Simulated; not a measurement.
## Molecular dynamics of Cl2FGeH

input.yaml

```yaml
crystal:
  periodic: [false, false, false]
  atoms:
    - { symbol: Ge, position_ang: [0.033081, -0.043234, 0.015252] }
    - { symbol: Cl, position_ang: [-0.021069, -0.002609, 2.174736] }
    - { symbol: H, position_ang: [1.47786, -0.000608, -0.521421] }
    - { symbol: F, position_ang: [-0.823651, 1.376494, -0.551135] }
    - { symbol: Cl, position_ang: [-1.041522, -1.770642, -0.712333] }
basis:
  gaussian: { orbitals: def2-SVP }
hamiltonian:
  xc: revpbe
md:
  timestep: 0.25
  n_steps: 250
  ensemble: nve
  temperature: 50.0
  initial_velocities: maxwell_boltzmann
  seed: 34993
```

Launched with:

```bash
$ dft run input.yaml --threads 2 --pin off --max-ram 3072MiB --backend cpu --events-out ev --progress --plain --runs-dir out
```

It starts from a relaxed structure.

Output, in part (one step line in 9, the closing report, with atoms numbered from 0):

```
md step     0: t =     0.00 fs  T =    50.0 K  F+E_penalty+E_count = -84272.79594045 eV  E_kin = 0.019389 eV  conserved = -84272.77655145 eV  (24 SCF iters)
md step     9: t =     2.25 fs  T =    47.6 K  F+E_penalty+E_count = -84272.79501118 eV  E_kin = 0.018460 eV  conserved = -84272.77655119 eV  (19 SCF iters)
md step    18: t =     4.50 fs  T =    41.4 K  F+E_penalty+E_count = -84272.79259453 eV  E_kin = 0.016044 eV  conserved = -84272.77655053 eV  (18 SCF iters)
md step    27: t =     6.75 fs  T =    33.2 K  F+E_penalty+E_count = -84272.78940619 eV  E_kin = 0.012856 eV  conserved = -84272.77654985 eV  (19 SCF iters)
md step    36: t =     9.00 fs  T =    25.2 K  F+E_penalty+E_count = -84272.78632888 eV  E_kin = 0.009780 eV  conserved = -84272.77654916 eV  (19 SCF iters)
md step    45: t =    11.25 fs  T =    19.8 K  F+E_penalty+E_count = -84272.78423698 eV  E_kin = 0.007688 eV  conserved = -84272.77654875 eV  (18 SCF iters)
md step    54: t =    13.50 fs  T =    18.3 K  F+E_penalty+E_count = -84272.78364247 eV  E_kin = 0.007094 eV  conserved = -84272.77654885 eV  (19 SCF iters)
md step    63: t =    15.75 fs  T =    20.3 K  F+E_penalty+E_count = -84272.78442984 eV  E_kin = 0.007881 eV  conserved = -84272.77654931 eV  (19 SCF iters)
md step    72: t =    18.00 fs  T =    24.4 K  F+E_penalty+E_count = -84272.78602697 eV  E_kin = 0.009477 eV  conserved = -84272.77654988 eV  (19 SCF iters)
md step    81: t =    20.25 fs  T =    28.7 K  F+E_penalty+E_count = -84272.78769585 eV  E_kin = 0.011145 eV  conserved = -84272.77655038 eV  (19 SCF iters)
md step    90: t =    22.50 fs  T =    31.3 K  F+E_penalty+E_count = -84272.78868734 eV  E_kin = 0.012137 eV  conserved = -84272.77655082 eV  (19 SCF iters)
md step    99: t =    24.75 fs  T =    30.8 K  F+E_penalty+E_count = -84272.78851051 eV  E_kin = 0.011960 eV  conserved = -84272.77655035 eV  (18 SCF iters)
md step   108: t =    27.00 fs  T =    27.5 K  F+E_penalty+E_count = -84272.78720318 eV  E_kin = 0.010653 eV  conserved = -84272.77654992 eV  (18 SCF iters)
md step   117: t =    29.25 fs  T =    22.3 K  F+E_penalty+E_count = -84272.78520234 eV  E_kin = 0.008653 eV  conserved = -84272.77654947 eV  (18 SCF iters)
md step   126: t =    31.50 fs  T =    16.8 K  F+E_penalty+E_count = -84272.78307277 eV  E_kin = 0.006524 eV  conserved = -84272.77654904 eV  (19 SCF iters)
md step   135: t =    33.75 fs  T =    12.6 K  F+E_penalty+E_count = -84272.78143848 eV  E_kin = 0.004890 eV  conserved = -84272.77654862 eV  (25 SCF iters)
md step   144: t =    36.00 fs  T =    11.1 K  F+E_penalty+E_count = -84272.78084389 eV  E_kin = 0.004295 eV  conserved = -84272.77654850 eV  (18 SCF iters)
md step   153: t =    38.25 fs  T =    12.6 K  F+E_penalty+E_count = -84272.78144107 eV  E_kin = 0.004892 eV  conserved = -84272.77654874 eV  (19 SCF iters)
md step   162: t =    40.50 fs  T =    16.5 K  F+E_penalty+E_count = -84272.78294732 eV  E_kin = 0.006398 eV  conserved = -84272.77654907 eV  (19 SCF iters)
md step   171: t =    42.75 fs  T =    21.4 K  F+E_penalty+E_count = -84272.78486096 eV  E_kin = 0.008311 eV  conserved = -84272.77654958 eV  (18 SCF iters)
md step   180: t =    45.00 fs  T =    25.8 K  F+E_penalty+E_count = -84272.78653812 eV  E_kin = 0.009988 eV  conserved = -84272.77655022 eV  (18 SCF iters)
md step   189: t =    47.25 fs  T =    27.7 K  F+E_penalty+E_count = -84272.78729509 eV  E_kin = 0.010745 eV  conserved = -84272.77655043 eV  (18 SCF iters)
md step   198: t =    49.50 fs  T =    26.3 K  F+E_penalty+E_count = -84272.78675626 eV  E_kin = 0.010205 eV  conserved = -84272.77655084 eV  (18 SCF iters)
md step   207: t =    51.75 fs  T =    21.9 K  F+E_penalty+E_count = -84272.78505504 eV  E_kin = 0.008505 eV  conserved = -84272.77655045 eV  (18 SCF iters)
md step   216: t =    54.00 fs  T =    15.9 K  F+E_penalty+E_count = -84272.78270833 eV  E_kin = 0.006158 eV  conserved = -84272.77654992 eV  (18 SCF iters)
md step   225: t =    56.25 fs  T =    10.2 K  F+E_penalty+E_count = -84272.78049090 eV  E_kin = 0.003942 eV  conserved = -84272.77654921 eV  (19 SCF iters)
md step   234: t =    58.50 fs  T =     7.1 K  F+E_penalty+E_count = -84272.77928636 eV  E_kin = 0.002738 eV  conserved = -84272.77654874 eV  (17 SCF iters)
md step   243: t =    60.75 fs  T =     8.1 K  F+E_penalty+E_count = -84272.77968011 eV  E_kin = 0.003131 eV  conserved = -84272.77654877 eV  (18 SCF iters)
md step   250: t =    62.50 fs  T =    11.7 K  F+E_penalty+E_count = -84272.78110506 eV  E_kin = 0.004556 eV  conserved = -84272.77654905 eV  (25 SCF iters)
Total energy: -84272.78113876 eV, -3096.9675847066 hartree
Atom 0 at     0.041816    -0.034582     0.005248 Å, force     0.233630    -0.321700     0.355841 eV/Å
Atom 1 at    -0.034895    -0.025857     2.175369 Å, force     0.084588     0.068652    -0.161047 eV/Å
Atom 2 at     1.470449    -0.001606    -0.572167 Å, force     0.036246     0.038112     0.073756 eV/Å
Atom 3 at    -0.832219     1.350325    -0.562558 Å, force    -0.222958     0.490920    -0.136483 eV/Å
Atom 4 at    -1.040790    -1.751067    -0.684906 Å, force    -0.131505    -0.275984    -0.132067 eV/Å
Dipole moment:     0.355077    -0.069494    -0.081960 e Å
```

The run went to its last step. The conserved energy stayed within 0.00061 meV per atom of its start (net change 0.0004 meV per atom), so the integration is sound. A run of 0.062 ps of so small a system gives no equilibrium averages.

The same pairs are bonded in the first frame and the last. Pairs count as bonded within 1.25 times the sum of covalent radii (0.12 Å more for H–H).

Last frame:

```xyz
5
Properties=species:S:1:pos:R:3
Ge 0.042 -0.035 0.005
Cl -0.035 -0.026 2.175
H 1.470 -0.002 -0.572
F -0.832 1.350 -0.563
Cl -1.041 -1.751 -0.685
```

Run time: 4.8 min on 2 threads of Arm Neoverse V1, with other jobs on the host, peak memory 0.12 GiB.
